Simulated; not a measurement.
## Nudged elastic band run: Cl$_{2}$H$_{4}$SSi

input.yaml

```yaml
crystal:
  periodic: [false, false, false]
  atoms:
    - { symbol: Si, position_ang: [-0.415257, -0.527689, -0.51194] }
    - { symbol: H, position_ang: [-0.638116, -0.405214, 0.924306] }
    - { symbol: Cl, position_ang: [1.608504, -0.583769, -0.860758] }
    - { symbol: Cl, position_ang: [-1.245394, 1.0921, -1.454569] }
    - { symbol: H, position_ang: [-1.003349, -1.738767, -1.078778] }
    - { symbol: S, position_ang: [1.569672, 2.619007, 2.205513] }
    - { symbol: H, position_ang: [2.610793, 2.164892, 1.521088] }
    - { symbol: H, position_ang: [2.013548, 2.17504, 3.373737] }
basis:
  gaussian: { orbitals: "6-31G*" }
hamiltonian:
  xc: hf
neb:
  order_check: false
  images: 4
  f_tol: 0.05
  max_iterations: 60
  climbing: false
  final_atoms:
    - { symbol: Si, position_ang: [0.40030758, 0.50274765, -0.79584024] }
    - { symbol: H, position_ang: [-0.02036916, -0.19068222, 3.94045511] }
    - { symbol: Cl, position_ang: [1.7066239, -0.57405092, -1.95391333] }
    - { symbol: Cl, position_ang: [-1.12960884, 1.21959522, -1.94601317] }
    - { symbol: H, position_ang: [-0.14268623, -0.42037691, 0.19351062] }
    - { symbol: S, position_ang: [1.34198546, 2.19592402, 0.07689845] }
    - { symbol: H, position_ang: [2.29338752, 1.52876092, 0.72186353] }
    - { symbol: H, position_ang: [0.05076077, 0.53368223, 3.88163802] }
  initial_path:
    images:
      - { positions_ang: [[-0.415257, -0.527689, -0.51194], [-0.638116, -0.405214, 0.924306], [1.608504, -0.583769, -0.860758], [-1.245394, 1.0921, -1.454569], [-1.003349, -1.738767, -1.078778], [1.569672, 2.619007, 2.205513], [2.610793, 2.164892, 1.521088], [2.013548, 2.17504, 3.373737]] }
      - { positions_ang: [[-0.23844002, -0.33174782, -0.30029999], [-0.39433316, -0.21902638, 1.28404338], [1.78744337, -0.36516155, -0.7689646], [-1.14122524, 1.31103998, -1.19899998], [-0.85176894, -1.55004842, -0.81655867], [1.44488688, 2.36006053, 1.6125212], [2.49356396, 1.93923692, 1.53626291], [1.40027415, 1.65124674, 2.77059474]] }
      - { positions_ang: [[-0.06162303, -0.13580664, -0.08865998], [-0.15055032, -0.03283875, 1.64378077], [1.96638274, -0.1465541, -0.6771712], [-1.03705648, 1.52997996, -0.94343096], [-0.70018888, -1.36132983, -0.55433934], [1.32010175, 2.10111405, 1.0195294], [2.37633493, 1.71358184, 1.55143783], [0.78700029, 1.12745347, 2.16745248]] }
      - { positions_ang: [[0.10148988, 0.07028069, -0.14544003], [-0.02700095, 0.0100676, 2.24701059], [1.98600672, -0.14461048, -0.89580227], [-1.01389945, 1.55547901, -1.04171979], [-0.52805632, -1.09765182, -0.29988161], [1.27456444, 2.01649746, 0.59380649], [2.31285383, 1.58635562, 1.39159293], [0.39444285, 0.79918192, 2.26903269]] }
      - { positions_ang: [[0.25089873, 0.28651417, -0.47064013], [-0.02368506, -0.09030731, 3.09373285], [1.84631531, -0.3593307, -1.4248578], [-1.07175415, 1.38753712, -1.49386648], [-0.33537128, -0.75901437, -0.0531855], [1.30827495, 2.10621074, 0.33535247], [2.30312068, 1.55755827, 1.05672823], [0.22260181, 0.66643208, 3.07533536]] }
      - { positions_ang: [[0.40030758, 0.50274765, -0.79584024], [-0.02036916, -0.19068222, 3.94045511], [1.7066239, -0.57405092, -1.95391333], [-1.12960884, 1.21959522, -1.94601317], [-0.14268623, -0.42037691, 0.19351062], [1.34198546, 2.19592402, 0.07689845], [2.29338752, 1.52876092, 0.72186353], [0.05076077, 0.53368223, 3.88163802]] }
```

Run as:

```bash
$ dft run input.yaml --threads 1 --pin off --max-ram 2048MiB --backend cpu --events-out ev --progress --plain --runs-dir out
```

Output, in part (warnings, iteration lines, the closing report on the highest movable image, with atoms numbered from 0):

```
NEB end point (image 0): max|allowed force component| = 4.361e-3 eV/Å (the criterion of neb.relax_end_points is 1.000e-2)
NEB end point (image 5): max|allowed force component| = 1.981e-2 eV/Å (the criterion of neb.relax_end_points is 1.000e-2)
NEB iter   1: max|band force component| = 9.500e0 eV/Å  barrier→ = 4.8492 eV  barrier← = 4.9175 eV  Δτ_max = 0.1994 Å  (206 SCF iters)
NEB iter   2: max|band force component| = 3.584e0 eV/Å  barrier→ = 2.6451 eV  barrier← = 2.7135 eV  Δτ_max = 0.2000 Å  (123 SCF iters)
NEB iter   3: max|band force component| = 1.292e0 eV/Å  barrier→ = 1.4956 eV  barrier← = 1.5639 eV  Δτ_max = 0.2000 Å  (125 SCF iters)
NEB iter   4: max|band force component| = 6.640e0 eV/Å  barrier→ = 2.2572 eV  barrier← = 2.3255 eV  Δτ_max = 0.0989 Å  (124 SCF iters)
NEB iter   5: max|band force component| = 1.256e0 eV/Å  barrier→ = 1.4079 eV  barrier← = 1.4763 eV  Δτ_max = 0.1998 Å  (125 SCF iters)
NEB iter   6: max|band force component| = 5.734e-1 eV/Å  barrier→ = 1.2314 eV  barrier← = 1.2998 eV  Δτ_max = 0.1385 Å  (126 SCF iters)
NEB iter   7: max|band force component| = 2.302e-1 eV/Å  barrier→ = 1.2274 eV  barrier← = 1.2957 eV  Δτ_max = 0.0762 Å  (125 SCF iters)
NEB iter   8: max|band force component| = 3.671e-1 eV/Å  barrier→ = 1.2499 eV  barrier← = 1.3182 eV  Δτ_max = 0.0383 Å  (120 SCF iters)
NEB iter   9: max|band force component| = 6.877e-2 eV/Å  barrier→ = 1.2535 eV  barrier← = 1.3218 eV  Δτ_max = 0.0345 Å  (115 SCF iters)
NEB iter  10: max|band force component| = 3.951e-2 eV/Å  barrier→ = 1.2693 eV  barrier← = 1.3377 eV  Δτ_max = 0.0000 Å  (246 SCF iters)
Total energy: -43749.44654042 eV, -1607.7625059207 hartree
Atom 0 at     0.323595     0.374219    -0.241259 Å, force     0.490397     0.769171    -0.352429 eV/Å
Atom 1 at     0.006975     0.043876     2.093762 Å, force    -0.076711     0.060422     1.353052 eV/Å
Atom 2 at     1.942384    -0.380723    -1.236419 Å, force     0.103697    -0.134512    -0.462406 eV/Å
Atom 3 at    -1.114250     1.385520    -1.280624 Å, force    -0.058352     0.048124    -0.405603 eV/Å
Atom 4 at    -0.397915    -0.879377     0.109497 Å, force     0.439663     0.781096     0.666284 eV/Å
Atom 5 at     1.198887     2.083938     0.880438 Å, force    -0.019914    -0.222840    -1.024307 eV/Å
Atom 6 at     2.281511     1.497241     1.391663 Å, force    -0.181243    -0.062671    -0.120476 eV/Å
Atom 7 at     0.259215     0.670906     2.401541 Å, force    -0.697538    -1.238790     0.345884 eV/Å
Dipole moment:     0.047909    -0.309229     0.371985 e Å
```

The run converged. Neighbouring images differ by up to 1.3 eV, so the band resolves the path poorly. No image climbed, so the highest image needn't sit at the top of the path. A band with more images between the same ends climbed to 3.73 eV, so this one has probably stepped over the top. The orbitals stay closed-shell, which can raise the energy where a bond breaks towards radicals; this wasn't checked here.

Final band (atoms are numbered from 1 in the order of the input):

```csv
image,path coordinate (Å),energy (kJ/mol),Si1–H2 (Å),S6–H8 (Å),Si1–S6 (Å)
0,0.00,0.0,1.46,1.33,4.61
1,1.46,4.0,1.46,1.33,4.11
2,2.92,104.1,1.50,1.36,2.98
3,4.39,122.5,2.38,2.28,2.22
4,5.85,-2.5,3.58,3.22,2.13
5,7.31,-6.6,4.81,4.35,2.12
```

Time of the run: 57 s on 1 thread of Intel(R) Xeon(R) 6975P-C (Granite Rapids) (shared host), peak memory 0.19 GiB.
